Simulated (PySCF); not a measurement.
Magnetic shielding above rings: a mixed set.

NICS is the negative of the GIAO shielding at a point without a nucleus: at the ring centre (0) and 1 Å above and below it (1); zz is the component along the ring normal. Level: GIAO PBE0/pcSseg-1 (PySCF, non-relativistic, gas phase) on the GFN2-xTB geometries, one conformer each. Atom numbers follow the mapped SMILES.

Question: Order these rings by mean NICS(1)zz, lowest (most negative) first (ppm).
A. ring C3–C4–C5–C6–C9–C11 in `[CH3:1][O:2][c:3]1[cH:4][cH:5][c:6]([O:7][CH3:8])[c:9]([Cl:10])[cH:11]1`
B. ring C5–C6–Si7–C8 in `[CH2:1]=[CH:2][Si@H:3]([CH3:4])[C:5]1=[CH:6][SiH2:7][CH2:8]1`
C. ring P4–C6–C7–C9–C10 in `[CH3:1][C:2](=[O:3])[P@:4]1(=[S:5])[CH:6]=[C:7]([CH3:8])[CH2:9][CH2:10]1`
D. ring C2–C3–P4 in `[CH3:1][C:2]1=[CH:3][P:4]1[CH3:5]`
E. ring C7–C8–C9 in `[CH3:1][Si@H:2]([F:3])[N:4]([CH2:5][SiH3:6])[CH:7]1[CH2:8][CH2:9]1`
F. ring C6–C7–C8–C9–S10 in `[CH3:1][CH:2]([CH3:3])[P@@H:4](=[O:5])[c:6]1[cH:7][cH:8][cH:9][s:10]1`

Answer: F (-27.4), A (-24.8), E (-21.2), D (-17.1), C (-1.9), B (5.1).

```tsv
SMILES	ring	NICS(0)	NICS(1)	NICS(1)zz	HOMA	rms pucker (Å)	ring atoms with four or more neighbours
CC(C)[P@@H](=O)c1cccs1	5-membered ring with S; formal bonds all aromatic	-12.3	-11.5	-27.4	0.82	0.00	0
COc1ccc(OC)c(Cl)c1	6-membered carbocycle; formal bonds all aromatic	-10.8	-10.9	-24.8	0.99	0.00	0
C[Si@H](F)N(C[SiH3])C1CC1	3-membered carbocycle; formal bonds all single	-40.8	-8.4	-21.2	–	0.00	3
CC1=CP1C	3-membered ring with P; formal bonds 1 double, 2 single	-25.7	-7.6	-17.1	-1.12	0.00	0
CC(=O)[P@]1(=S)C=C(C)CC1	5-membered ring with P; formal bonds 1 double, 4 single	-3.2	-3.6	-1.9	–	0.10	3
C=C[Si@H](C)C1=C[SiH2]C1	4-membered ring with Si; formal bonds 1 double, 3 single	4.5	-1.5	5.1	–	0.00	2
```

NICS(0) gives another order. The isotropic NICS(1) gives the same order. HOMA uses Krygowski's 1993 parameters; it is left out where a ring has a four-coordinate atom, a triple bond, no multiple bond or a kind of bond without parameters. NICS(1) and NICS(1)zz are means over the two faces.

Time and hardware: 6 timed runs behind this (PBE0/pcSseg-1 NMR shielding; inputs of 12 to 23 atoms) took 10 s to 2.6 min of wall time each (median 63 s), on one thread of various Arm Neoverse and Intel Xeon processors (where recorded). Some hosts were shared, so the times are rough.
